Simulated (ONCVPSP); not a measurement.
**Lr, ONCV: configuration errors across variants**

ONCVPSP 4.0.1 input, shortened (lines: element, Z, core and valence counts, functional; n l f; lmax; l rc ep ncon nbas qcut; lloc lpopt rc5 dvloc0; l nproj debl; icmod fcfact rcfact), LDA (Perdew-Wang 92), fully relativistic:

```
  Lr 103.00   12    6  -001012      upf
    1    0    2.00
    2    0    2.00
    2    1    6.00
    3    0    2.00
    3    1    6.00
    3    2   10.00
    4    0    2.00
    4    1    6.00
    4    2   10.00
    4    3   14.00
    5    0    2.00
    5    1    6.00
    5    2   10.00
    5    3   14.00
    6    0    2.00
    6    1    6.00
    7    0    2.00
    7    1    1.00
    3
    0    2.10    0.00    3    7    6.60
    1    2.40    0.00    4    7    6.20
    2    1.20    0.00    4    8   12.10
    3    1.20    0.00    5    9   17.10
    4    5    1.05    2.00
    0    2    3.00
    1    2    1.30
    2    2    3.60
    3    2    2.10
    3    4.75    1.30
```

Open shells are filled in proportion to 2j + 1.

In the d channel the program set the typed energies aside and used -5.608, 0.250 Ha (j = l + 1/2; the other j can differ).

All-electron excitation energies from the reference (eV): (1) 5d10 5f14 6s2 6p6 7s2 7p0 4.135; (2) 5d10 5f14 6s2 6p6 7s1 7p0 19.299; (3) 5d10 5f13 6s2 6p6 6d1 7s2 7p1 12.836.

1 further variants failed, have other tests or another functional or relativity, and are left out.

A true bound ghost makes a file unfit for plane-wave use even where its test errors are small: the radial tests pick states by their node count and pass the ghost by.

Errors AE − PS in meV (a dash: test not solved or not reliable):

| change | (1) | (2) | (3) | bound ghosts | GHOST(+) flags above zero |
| --- | --- | --- | --- | --- | --- |
| base | 0.0 | +0.4 | +93 | s, p3/2 | p1/2 |
| s: qcut 4.3 | 0.0 | +0.7 | +96 | s, p3/2 | p1/2 |
| core correction Teter function, fcfact 7.2, rcfact 1.3 | 0.0 | +0.4 | +92 | s, p3/2 | p1/2 |
| s: qcut 5.3 | 0.0 | +0.5 | +94 | s, p3/2 | p1/2 |
| p: nproj 3 | 0.0 | +0.5 | +47 | s | p3/2, p1/2 |
| d: rc 1.48 | 0.0 | +0.4 | +93 | s, p3/2 | p1/2 |

(1) Give the same row for: all radii but the core radius scaled by about 0.91 (s 1.92, p 2.18, d 1.10, f 1.10 bohr); local potential polynomial inside 0.96 bohr (lpopt 5, dvloc0 2 Ha).

## Answers

(1) 0.0, +0.5, +32; bound ghosts: s, p3/2, p1/2; GHOST(+) flags above zero: none.

Cost: 7 timed runs behind this took 13 to 14 s of wall time each (median 13 s), on one thread (processor not recorded).
